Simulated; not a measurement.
Task: Ts I, 117 electrons, occupied as [Rn] 5f14 6d10 7s2 7p5 (a chosen configuration; the ground configuration is not known). Method: scalar-relativistic Kohn-Sham, PBE, spin-polarised, spherical densities, point nucleus; open shells are filled with parallel spins first (spin-orbit coupling, left out, can overturn this in heavy ions); computed with a radial shooting solver on a logarithmic mesh with Libxc functionals. Some entries of the table are withheld. Estimate them.

orbital  occ.  eigenvalue (eV)  <r> (bohr)
1s up       1        -220263.1    0.008819
1s down     1        -220263.1    0.008819
2s up       1        -45967.14     0.03726
2s down     1        -45967.13     0.03726
2p up       3        -32805.79     0.03922
2p down     3        -32805.78     0.03922
3s up       1        -12449.45     0.09828
3s down     1        -12449.45     0.09828
3p up       3        -8972.409      0.1105
3p down     3        -8972.403      0.1105
3d up       5        -7157.720      0.1026
3d down     5        -7157.714      0.1026
4s up       1        -3648.677      0.2099
4s down     1        -3648.668      0.2099
4p up       3        -2531.087      0.2416
4p down     3        -2531.079      0.2416
4d up       5        -1842.305      0.2500
4d down     5        -1842.296      0.2500
4f up       7        -1227.474      0.2362
4f down     7        -1227.465      0.2362
5s up       1        -1000.389      0.4111
5s down     1        -1000.373      0.4111
5p up       3        -625.6009      0.4855
5p down     3        -625.5865      0.4855
5d up       5        -370.1586      0.5441
5d down     5        -370.1407      0.5441
6s up       1        -210.0969      0.8148
6s down     1        -210.0560      0.8149
5f up       7        -139.8185      0.6254
5f down     7        -139.7942      0.6254
6p up       3        -102.8711       1.025
6p down     3        -102.8356       1.025
6d up       5         -31.1028       1.352
6d down     5         -30.9888       1.348
7s up       1         -25.4204         (1)
7s down     1         -25.0663         (2)
7p up       3              (3)       2.849
7p down     2              (4)       2.871

Result: 
(1) 7s up <r> (bohr): 1.853
(2) 7s down <r> (bohr): 1.846
(3) 7p up eigenvalue (eV): -6.3865
(4) 7p down eigenvalue (eV): -5.8456

Timing: the run behind this took 0.74 s on one thread (processor not recorded).
